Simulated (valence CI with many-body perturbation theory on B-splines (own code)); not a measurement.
## Hyperfine factors and g values of Th XIX

Level of theory: configuration interaction combined with many-body perturbation theory (CI+MBPT): four valence electrons over a frozen Dirac-Fock core [Xe] 4f14, a basis of 7 s, 7 p, 8 d, 6 f, 4 g, 1 h functions for each j, with the one-electron correlation potential Σ1 (screened to all orders), the two-electron term Σ2, the three-electron term Σ3, Breit, model QED; selected single and double excitations, second order for the rest, scaled by the run's own slope (own B-spline code, finite nucleus).

No measured levels were compared; by estimate terms of the open shell hold to 2 to 4 % of their energy, and close levels can change places. Excitations out of the core, of the other parity, are not computed and may begin above about 71.3 eV (a cautious bound); beyond it only levels of the ground parity were kept, without lifetimes.

A/g_I is the dipole constant over the nuclear g factor μ/I (μ in nuclear magnetons, uniformly magnetised nucleus), B/Q the quadrupole constant per barn. Both hold the static response of the core; the bare values leave it out. Large factors of s and p1/2 electrons are usually good to 5 to 10 %; those of open d and f shells near neutrality can be off by tens of per cent, and small factors of p3/2, d and f electrons come from cancelling terms and can be off by a factor of two or in sign, in half-filled shells by more. B is blank for J = 1/2, where it vanishes, and for nearly pure S terms. Energies count from the lowest level. Levels with J = 0 are left out.

Levels are named by their leading jj configuration (3d3/2^4 stands for four electrons in 3d with j = 3/2), which in mixed levels can hold well under half, so a name can repeat and another be missing. Letters in brackets count levels of one name in rising energy.

| Level | E (cm⁻¹) | g | A/g_I (MHz) | A/g_I bare | B/Q (MHz/b) | B/Q bare |
| --- | --- | --- | --- | --- | --- | --- |
| (5d3/2^3 5d5/2) J=1 | 53134 | 1.499 | -2720 | -786 | 2110 | 1850 |
| (5d3/2^3 5d5/2) J=2 | 74108 | 1.280 | 2070 | 3400 | 5220 | 4660 |
| (5d3/2^3 5d5/2) J=4 | 74710 | 1.090 | 5260 | 5860 | -365 | -611 |
| (5d3/2^3 5d5/2) J=3 | 80650 | 1.179 | 4030 | 5030 | 3700 | 3200 |
| (5d3/2^2 5d5/2^2) J=2 [a] | 125730 | 1.185 | 1610 | 2170 | 4510 | 4120 |
| (5d3/2^2 5d5/2^2) J=4 [a] | 127320 | 1.160 | 3850 | 4660 | -3120 | -2980 |
| (5d3/2^2 5d5/2^2) J=3 [a] | 129500 | 1.138 | 3440 | 4030 | 1020 | 907 |
| (5d3/2^2 5d5/2^2) J=5 | 137910 | 1.085 | 4880 | 5370 | 5460 | 4830 |
| (5d3/2^2 5d5/2^2) J=1 | 142430 | 1.137 | 5130 | 6030 | 594 | 477 |
| (5d3/2^2 5d5/2^2) J=6 | 144030 | 1.083 | 5170 | 5700 | 6650 | 5860 |
| (5d3/2^2 5d5/2^2) J=3 [b] | 150310 | 1.101 | 5330 | 6020 | 1800 | 1610 |
| (5d3/2^2 5d5/2^2) J=4 [b] | 150960 | 1.034 | 5850 | 6170 | -1880 | -1610 |
| (5d3/2^2 5d5/2^2) J=2 [b] | 152340 | 1.097 | 4870 | 5440 | 2410 | 2140 |
| (5d3/2^2 5d5/2^2) J=2 [c] | 172590 | 1.001 | 7140 | 7480 | -990 | -961 |
| (5d3/2^2 5d5/2^2) J=4 [c] | 177780 | 1.220 | 2930 | 4000 | 10200 | 9220 |
| (5d3/2^2 5d5/2^2) J=2 [d] | 196250 | 1.188 | 3970 | 5010 | -2630 | -2270 |
| (5d3/2 5d5/2^3) J=3 [a] | 199690 | 1.169 | 2480 | 3110 | 1090 | 1100 |
| (5d3/2 5d5/2^3) J=4 [a] | 199710 | 1.130 | 3500 | 4030 | -4950 | -4540 |
| (5d3/2 5d5/2^3) J=1 [a] | 207610 | 0.924 | 6110 | 5680 | 2360 | 2040 |
| (5d3/2 5d5/2^3) J=5 | 209420 | 1.146 | 3900 | 4630 | -4080 | -3710 |
| (5d3/2 5d5/2^3) J=6 | 211900 | 1.081 | 4860 | 5310 | 8400 | 7680 |
| (5d3/2 5d5/2^3) J=2 [a] | 222180 | 1.052 | 5640 | 6050 | 5080 | 4420 |
| (5d3/2 5d5/2^3) J=3 [b] | 225580 | 1.092 | 4730 | 5240 | 2460 | 2410 |
| (5d3/2 5d5/2^3) J=1 [b] | 246930 | 1.436 | -990 | 865 | -3930 | -3460 |
| (5d3/2 5d5/2^3) J=3 [c] | 247250 | 1.063 | 5370 | 5790 | 8360 | 7410 |
| (5d3/2 5d5/2^3) J=4 [b] | 250750 | 1.046 | 5540 | 5880 | 8210 | 7500 |
| (5d3/2 5d5/2^3) J=2 [b] | 255380 | 1.121 | 4530 | 5200 | -9630 | -8600 |
| (5d5/2^4) J=4 | 282830 | 1.162 | 3150 | 3850 | -7270 | -6430 |
| (5d5/2^4) J=2 | 300350 | 1.064 | 4020 | 4190 | 3600 | 3160 |
| (5d3/2^3 6s) J=1 | 808130 | 0.294 | -66200 | -62500 | -3410 | -3110 |
| (5d3/2^3 6s) J=2 | 813950 | 1.061 | 84900 | 79500 | -7100 | -6480 |
| (5d3/2^2 5d5/2 6s) J=3 [a] | 865290 | 1.231 | 50200 | 47600 | -3260 | -3070 |
| (5d3/2^2 5d5/2 6s) J=2 [a] | 868040 | 1.083 | -14800 | -13000 | -251 | -314 |
| (5d3/2^2 5d5/2 6s) J=1 [a] | 877320 | 1.663 | 11000 | 12100 | 1600 | 1380 |
| (5d3/2^2 5d5/2 6s) J=2 [b] | 879240 | 1.218 | 53100 | 50400 | -4930 | -4460 |

Take the isotope of mass number 229, with I = 5/2, μ = 0.46 μN and Q = 3.11 b. What is the hyperfine structure of (5d3/2^3 5d5/2) J=3?

From the table A = 742 MHz, B = 11500 MHz. Shifts from the centre of gravity in MHz: F = 1/2: -520, F = 3/2: -2510, F = 5/2: -4680, F = 7/2: -5300, F = 9/2: -1970, F = 11/2: 8440.

The calculation behind this needed 5.2 min of wall time on one thread of Intel Xeon at 2.3 GHz. The host was shared with other jobs.
